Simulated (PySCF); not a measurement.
# Bk²⁺: excitation energy

Bk²⁺ [Rn] 5f9 (high-spin determinant) → Bk²⁺ [Rn] 5f8 7p1 (high-spin determinant), as a difference of total energies. Computed with PySCF 2.14 in cc-pVDZ-X2C, with the spin-free X2C one-electron Hamiltonian (Gaussian nucleus). Correlated levels: valence: [Xe] 4f14 5d10 frozen; valence and next inner shell: [Kr] 4d10 4f14 frozen. The calculations carry no spin-orbit coupling.

```tsv
method	excitation energy (eV)
UHF	4.595
LDA	7.847
PBE	7.655
PBE0	7.179
r2SCAN	7.425
MP2 (valence)	6.861
SCS-MP2 (valence)	6.925
MP2 (valence and next inner shell)	6.873
SCS-MP2 (valence and next inner shell)	6.819
```

Q: How much does correlation contribute at MP2 (valence and next inner shell)?

A: 6.873 − (4.595) = 2.278 eV, measured against UHF.

A first-order spin-orbit estimate (lowest level to lowest level, LS coupling) adds 0.747 eV.

The basis was made for the ground configuration and has no added diffuse functions, so the excitation energy can come out too high.

One determinant can mix LS terms or lose the atom's symmetry, so its energy needn't be that of a pure term.
